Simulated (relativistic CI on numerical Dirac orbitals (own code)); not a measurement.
# One change at a time: Ra⁴¹⁺

Base calculation: Dirac-Coulomb-Breit CI, separate exchange-only KLI orbitals for each configuration, QED by a radiative potential, unscaled Slater integrals.

Configurations in the expansion (outside the closed core [Ar] 3d10): 4s²4p⁶4d¹⁰4f, 4s²4p⁶4d⁹4f², 4s²4p⁶4d¹⁰5s, 4s²4p⁵4d¹⁰4f², 4s²4p⁶4d¹⁰5p, 4s4p⁶4d¹⁰4f², 4s²4p⁴4d¹⁰4f³, 4s²4p⁶4d¹⁰5d, 4s²4p⁶4d⁹4f5s, 4s²4p⁶4d⁸4f²5s, 4s²4p⁶4d¹⁰5f, 4s²4p⁶4d⁹5s², 4s²4p⁶4d⁹4f5p, 4p⁶4d¹⁰4f³, 4s²4p⁶4d⁹5s5p, 4s²4p⁶4d¹⁰5g. Levels of other configurations are missing.

Variants: (1) non-relativistic limit. Shifts of the energy above 4s²4p⁶4d¹⁰4f ²F°5/2, in cm⁻¹, for the lowest level and the first level of each name with at least 55 % of one term (blank where a level changes its place among those of its configuration and J or its character, or is not in the variant):

| Level | Base | Δ(1) |
| --- | --- | --- |
| 4s²4p⁶4d¹⁰4f ²F°5/2 | 0 | 0 |
| 4s²4p⁶4d¹⁰4f ²F°7/2 | 93835 | -93834 |
| 4s²4p⁶4d⁹4f² ⁴F3/2 | 2121693 | -55489 |
| 4s²4p⁶4d⁹4f² ⁴P1/2 | 2229120 |  |
| 4s²4p⁶4d⁹4f² ⁴K15/2 | 2240658 | -120772 |
| 4s²4p⁶4d⁹4f² ⁴K17/2 | 2276168 | -156282 |
| 4s²4p⁶4d⁹4f² ²D3/2 | 2291629 | -143700 |
| 4s²4p⁶4d⁹4f² ²L17/2 | 2343112 | -146228 |
| 4s²4p⁶4d⁹4f² ⁴I15/2 | 2343999 |  |
| 4s²4p⁶4d⁹4f² ²K15/2 | 2413125 |  |

At this charge energies of transitions that change n are usually good to better than 1 %, and those within a shell (Δn = 0) to a few per cent.

Ionisation energy from the two ground configurations alone: base 1869.09 eV. The NIST ASD value (theoretical) is 1880 eV.

LS names give the leading component of a level, which can be under half, so a name can repeat, a term be missing and a line seem to break the LS rules.

Run times: of two timed runs behind this, the shorter took 1.1 s of wall time and the longer 1.6 s, on one thread (processor not recorded).
